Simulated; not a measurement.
Geometry optimisation, RKS BHLYP-D4/def2-SVP.

Input file:

```yaml
crystal:
  periodic: [false, false, false]
  atoms:
    - { symbol: C, position_ang: [-0.7817, 0.8445, -0.6624] }
    - { symbol: "N", position_ang: [-0.4524, 0.0985, 0.4858] }
    - { symbol: Si, position_ang: [0.9909, -0.7401, 0.5991] }
    - { symbol: F, position_ang: [1.8993, -0.1035, 1.7305] }
    - { symbol: H, position_ang: [-0.9164, 0.2622, -1.5909] }
    - { symbol: H, position_ang: [-1.803, 1.375, -0.4961] }
    - { symbol: H, position_ang: [-0.0843, 1.6952, -0.8643] }
    - { symbol: H, position_ang: [-1.1438, -0.5621, 0.66] }
    - { symbol: H, position_ang: [1.68922, -0.67711, -0.75803] }
    - { symbol: H, position_ang: [0.7236, -2.1699, 0.95752] }
basis:
  gaussian: { orbitals: def2-SVP }
hamiltonian:
  xc: { name: BHLYP }
  dispersion: d4
relax:
  f_tol: 0.015
  max_steps: 40
```

Launched with:

```bash
$ dft run input.yaml --threads 1 --pin off --max-ram 2048MiB --backend cpu --events-out ev --progress --plain --runs-dir out
```

**Question.** Where does it end, and by what steps?

**Answer.** It converged. The force dipped under the threshold on the way, but the program's further checks kept it going. After 10 steps the energy has fallen by 0.532 eV; H5 moved furthest, 0.79 Å.

| step | energy less start (eV) | largest force component (eV/Å) | accepted |
| --- | --- | --- | --- |
| 0 | 0.0000 | 2.701 | yes |
| 1 | -0.3286 | 1.071 | yes |
| 2 | -0.4224 | 0.731 | yes |
| 3 | -0.4699 | 0.567 | yes |
| 4 | -0.4984 | 0.179 | yes |
| 5 | -0.5170 | 0.218 | yes |
| 6 | -0.5186 | 0.306 | yes |
| 7 | -0.5288 | 0.127 | yes |
| 8 | -0.5311 | 0.084 | yes |
| 9 | -0.5317 | 0.014 | yes |
| 10 | -0.5318 | 0.008 | yes |

```xyz
10
Properties=species:S:1:pos:R:3
C -0.846 0.860 -0.717
N -0.521 -0.295 0.086
Si 1.031 -0.763 0.595
F 1.596 0.099 1.847
H -1.605 0.623 -1.470
H -1.212 1.708 -0.124
H 0.043 1.200 -1.254
H -1.315 -0.714 0.540
H 1.989 -0.536 -0.501
H 0.962 -2.160 1.059
```

Whether the end is a true minimum wasn't checked by a vibrational analysis.

Time of the run: 43 s on 1 thread of Intel(R) Xeon(R) Platinum 8488C (Sapphire Rapids), on a shared host, peak memory 0.18 GiB.
